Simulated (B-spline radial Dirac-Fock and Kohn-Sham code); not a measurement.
# Magnetic form factor of the 5f shell of Bk

System: neutral berkelium in the configuration 1s2 2s2 2p6 3s2 3p6 3d10 4s2 4p6 4d10 4f14 5s2 5p6 5d10 5f9 6s2 6p6 6d1 7s1 (an excited configuration).

The run's input, task.json:

```json
{"items": [{
  "Z": 97,
  "q": 0,
  "cfg": [[1, 0, 2], [2, 0, 2], [2, 1, 6], [3, 0, 2], [3, 1, 6], [3, 2, 10], [4, 0, 2], [4, 1, 6], [4, 2, 10], [4, 3, 14], [5, 0, 2], [5, 1, 6], [5, 2, 10], [5, 3, 9], [6, 0, 2], [6, 1, 6], [6, 2, 1], [7, 0, 1]],
  "A": 247,
  "rrms": 5.8153,
  "do": ["scatter"],
  "s": [0.0, 0.05, 0.1, 0.15, 0.2, 0.25, 0.3, 0.35, 0.4, 0.45, 0.5, 0.6, 0.7, 0.8, 0.9, 1.0, 1.1, 1.2, 1.4, 1.6, 1.8, 2.0, 2.5, 3.0, 3.5, 4.0, 5.0, 6.0],
  "pz": [0, 0.1, 0.2, 0.3, 0.4, 0.5, 0.6, 0.8, 1.0, 1.2, 1.4, 1.6, 1.8, 2.0, 2.5, 3.0, 4.0, 5.0, 7.0, 10.0, 15.0, 20.0, 30.0, 40.0, 60.0, 100.0],
  "hv_scatter": [1000, 2000, 5000, 8047.8, 17479.3, 30000, 200000, 1000000]
}]}
```

Launch: `python xray_run.py task.json out`

Method: relativistic Hartree-Fock (Dirac-Fock) wave functions, averaged over the configuration. Computed with a B-spline atomic structure program. ⟨j_K⟩ is the integral of the 5f radial density with the spherical Bessel function j_K(4πsr), s = sin θ/λ.

```tsv
s (Å⁻¹)	⟨j0⟩	⟨j2⟩	⟨j4⟩	⟨j6⟩
0	1.0000	0.0000	0.0000	0.0000
0.05	0.9666	0.0132	0.0001	0.0000
0.1	0.8752	0.0479	0.0014	0.0000
0.15	0.7472	0.0927	0.0058	0.0004
0.2	0.6051	0.1364	0.0141	0.0014
0.25	0.4665	0.1717	0.0259	0.0035
0.3	0.3424	0.1951	0.0399	0.0069
0.35	0.2380	0.2064	0.0545	0.0115
0.4	0.1544	0.2068	0.0685	0.0171
0.45	0.0908	0.1986	0.0807	0.0234
0.5	0.0447	0.1840	0.0905	0.0301
0.6	-0.0065	0.1446	0.1019	0.0429
0.7	-0.0214	0.1023	0.1029	0.0534
0.8	-0.0176	0.0651	0.0957	0.0605
0.9	-0.0066	0.0363	0.0833	0.0638
1	0.0052	0.0164	0.0686	0.0635
1.1	0.0146	0.0041	0.0535	0.0604
1.2	0.0207	-0.0021	0.0396	0.0552
1.4	0.0238	-0.0035	0.0180	0.0416
1.6	0.0195	0.0013	0.0054	0.0278
```

Radial moments of the shell: ⟨r²⟩ = 1.859, ⟨r⁴⟩ = 8.355, ⟨r⁶⟩ = 89.23 in powers of bohr.
